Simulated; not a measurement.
The numbers below are computed, except where a source is named.
Neutral plutonium, 94 electrons, occupied as [Rn] 5f6 7s2. Level of theory: Dirac Kohn-Sham, LDA (Slater exchange, Perdew-Wang correlation), spin-unpolarised, spherical densities, finite nucleus; open shells are shared between the two j in proportion to 2j + 1; Fermi nuclear charge, rms radius 5.8948 fm (a radial shooting solver on a logarithmic mesh with Libxc functionals).

Unscreened Slater integrals over Kohn-Sham orbitals (eV). Large and small components are both included.

\begin{tabular}{lr}
integral & value \\ \hline
F0(5f7/2,5f7/2) & 17.148 \\
F2(5f7/2,5f7/2) & 8.1628 \\
F4(5f7/2,5f7/2) & 5.2264 \\
F6(5f7/2,5f7/2) & 3.8020 \\
F0(5f7/2,5f5/2) & 17.529 \\
F2(5f7/2,5f5/2) & 8.3758 \\
F4(5f7/2,5f5/2) & 5.3712 \\
G2(5f7/2,5f5/2) & 8.3652 \\
G4(5f7/2,5f5/2) & 5.3661 \\
G6(5f7/2,5f5/2) & 3.9068 \\
F0(5f7/2,7s1/2) & 7.5764 \\
G3(5f7/2,7s1/2) & 0.57777 \\
F0(5f7/2,6p3/2) & 14.430 \\
F2(5f7/2,6p3/2) & 6.4399 \\
G2(5f7/2,6p3/2) & 4.5821 \\
G4(5f7/2,6p3/2) & 3.2909 \\
F0(5f5/2,5f5/2) & 17.927 \\
F2(5f5/2,5f5/2) & 8.6082 \\
F4(5f5/2,5f5/2) & 5.5309 \\
F0(5f5/2,7s1/2) & 7.6154 \\
G3(5f5/2,7s1/2) & 0.51647 \\
F0(5f5/2,6p3/2) & 14.653 \\
F2(5f5/2,6p3/2) & 6.4544 \\
G2(5f5/2,6p3/2) & 4.4611 \\
G4(5f5/2,6p3/2) & 3.2267 \\
F0(7s1/2,7s1/2) & 6.0176 \\
F0(7s1/2,6p3/2) & 7.4305 \\
G1(7s1/2,6p3/2) & 0.84331 \\
F0(6p3/2,6p3/2) & 13.197 \\
F2(6p3/2,6p3/2) & 7.1661 \\
\end{tabular}

The calculation behind this took 0.17 s (wall time) on one thread (processor not recorded).
